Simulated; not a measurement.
Species: Es V. Configuration: [Xe] 4f14 5d10 5f9 6s1.5 6p6 7s0.5 (fractional occupations, a model configuration).

All-electron calculation, Dirac Kohn-Sham, LDA (Slater exchange, Perdew-Zunger correlation), spin-unpolarised, spherical densities, point nucleus; open shells fill j = l - 1/2 first. Program: a radial shooting solver on a logarithmic mesh with Libxc functionals.

Energy parts (eV):
part                       energy
total                  -924808.55
kinetic                1189831.99
electron-nucleus      -2436601.86
Hartree                 336436.25
exchange-correlation    -14474.94

Orbitals (lengths in bohr, moments of r in powers of bohr):
1s1/2: occ. 2; eigenvalue (eV) -138922.4; <r^2> 0.0002106
2s1/2: occ. 2; eigenvalue (eV) -26736.70; <r^2> 0.003066
2p1/2: occ. 2; eigenvalue (eV) -25834.13; <r^2> 0.002077
2p3/2: occ. 4; eigenvalue (eV) -20282.31; <r^2> 0.003235
3s1/2: occ. 2; eigenvalue (eV) -6939.753; <r^2> 0.01993
3p1/2: occ. 2; eigenvalue (eV) -6531.249; <r^2> 0.01777
3p3/2: occ. 4; eigenvalue (eV) -5227.428; <r^2> 0.02381
3d3/2: occ. 4; eigenvalue (eV) -4602.930; <r^2> 0.01769
3d5/2: occ. 6; eigenvalue (eV) -4350.762; <r^2> 0.01927
4s1/2: occ. 2; eigenvalue (eV) -1877.283; <r^2> 0.09105
4p1/2: occ. 2; eigenvalue (eV) -1689.867; <r^2> 0.09001
4p3/2: occ. 4; eigenvalue (eV) -1337.236; <r^2> 0.1160
4d3/2: occ. 4; eigenvalue (eV) -1046.147; <r^2> 0.1132
4d5/2: occ. 6; eigenvalue (eV) -983.3027; <r^2> 0.1211
4f5/2: occ. 6; eigenvalue (eV) -599.3879; <r^2> 0.1101
4f7/2: occ. 8; eigenvalue (eV) -582.0393; <r^2> 0.1138
5s1/2: occ. 2; eigenvalue (eV) -469.0018; <r^2> 0.3728
5p1/2: occ. 2; eigenvalue (eV) -392.2441; <r^2> 0.3982
5p3/2: occ. 4; eigenvalue (eV) -300.9576; <r^2> 0.5135
5d3/2: occ. 4; eigenvalue (eV) -189.7571; <r^2> 0.6205
5d5/2: occ. 6; eigenvalue (eV) -176.1645; <r^2> 0.6671
6s1/2: occ. 1.5; eigenvalue (eV) -105.2807; <r^2> 1.720
6p1/2: occ. 2; eigenvalue (eV) -81.4566; <r^2> 2.074
6p3/2: occ. 4; eigenvalue (eV) -65.2333; <r^2> 2.784
5f5/2: occ. 6; eigenvalue (eV) -54.0820; <r^2> 1.269
5f7/2: occ. 3; eigenvalue (eV) -52.0313; <r^2> 1.332
7s1/2: occ. 0.5; eigenvalue (eV) -35.2087; <r^2> 8.121

The highest occupied level is 7s1/2 at -35.209 eV. Summed over all electrons, <r^2> = 47.57 bohr^2, which gives a Langevin (diamagnetic) susceptibility term of -37.7 x 10^-6 cm^3/mol. The density falls to 0.001 e/bohr^3 at r = 3.56 bohr.

Run on one thread of a shared host, so times are rough (AMD EPYC 7R43 64-Core Processor): 0.2 s of CPU time, 0.2 s wall, 15 iterations on 2554 mesh points.
